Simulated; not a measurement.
Values are calculated unless marked as measured or tabulated.
Spin polarisation of the 6p5 shell in At. Start: [Hg] 6p(up 2.5, down 2.5); electrons of 6p are moved from spin down to spin up, other shells keep equal spins. Code: a radial shooting solver on a logarithmic mesh with Libxc functionals. Model: scalar-relativistic Kohn-Sham, BLYP, spin-polarised, spherical densities, finite nucleus; Fermi nuclear charge, rms radius of each element as measured or else 0.836 A^(1/3) + 0.57 fm.

| moment (Bohr magnetons) | E - E(0) (eV) | e(6p up) (eV) | e(6p down) (eV) | 6s down minus up (eV) |
|---|---|---|---|---|
| 0 | 0.000 | -6.510 | -6.510 | 0.000 |
| 0.25 | -0.008 | -6.570 | -6.447 | 0.115 |
| 0.5 | -0.031 | -6.627 | -6.382 | 0.230 |
| 0.75 | -0.069 | -6.682 | -6.315 | 0.345 |
| 1 | -0.122 | -6.734 | -6.246 | 0.459 |

At moment 1 the spin-polarisation energy is -0.122 eV and the 6p exchange splitting 0.488 eV, that is 0.488 eV per Bohr magneton; E = -I m^2/4 would give I = 0.489 eV.

Time and hardware: 5 timed runs behind this took 0.31 to 0.33 s of wall time each (median 0.32 s), on one thread (processor not recorded).
